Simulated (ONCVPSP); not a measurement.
Plane-wave convergence, ONCV potential for Th (Z = 90)

* Element: Th
* Generator: ONCVPSP 4.0.1
* Type: optimised norm-conserving Vanderbilt (ONCV)
* Functional: PBE
* Relativity: scalar-relativistic
* Frozen core: [Xe] 4f14 5d10
* Valence charge: 12
* Reference configuration: 6s2 6p6 6d2 7s0.5 (charge +1.5)
* Partial waves: 6s+7s: rc 2.40 bohr, ncon 4, nbas 8, qcut 5.7 1/bohr, 2 projectors; 6p: rc 2.00 bohr, ncon 4, nbas 8, qcut 4 1/bohr, 2 projectors, debl 3.3 Ha; 6d: rc 3.20 bohr, ncon 3, nbas 8, qcut 5.6 1/bohr, 1 projector; f scattering state at 0.08 Ha: rc 3.00 bohr, ncon 4, nbas 8, qcut 3.6 1/bohr, 2 projectors, debl 2.9 Ha
* Local potential: polynomial inside 1.65 bohr (lpopt 2, dvloc0 0 Ha)
* Core correction: Teter function, fcfact 6, rcfact 1.65

In the f channel the program set the typed energies aside and used -0.482, 2.418 Ha.

Task: For each optimised wave give the share of its norm inside rc, the residual kinetic energy above qcut (Ha) and the cutoffs (Ha) for errors of 10, 1, 0.1 and 0.01 mHa per electron.

Result:

```csv
wave,norm inside rc,residual KE,10 mHa,1 mHa,0.1 mHa,0.01 mHa
6s,0.950,2.3e-07,8.1,10.6,12.6,13.9
7s,0.107,5.9e-07,7.3,10.3,12.6,14.3
6p,0.625,5.4e-03,6.7,28.0,50.1,62.2
p projector 2,0.083,2.4e-02,9.3,24.1,57.0,66.2
6d,0.692,1.7e-09,3.2,4.4,7.4,10.4
f projector 1,0.953,8.1e-02,24.0,30.2,39.3,60.9
f projector 2,0.140,6.6e-01,33.0,39.1,49.7,74.6
```

The occupied waves need 28 Ha and 50 Ha for 1 and 0.1 mHa. Note: no bound ghost flagged; GHOST(+) flagged for s at 108.0 eV, p at 176.1 eV.

Cost: the ONCVPSP run behind this took 6.2 s of wall time on one thread (processor not recorded).
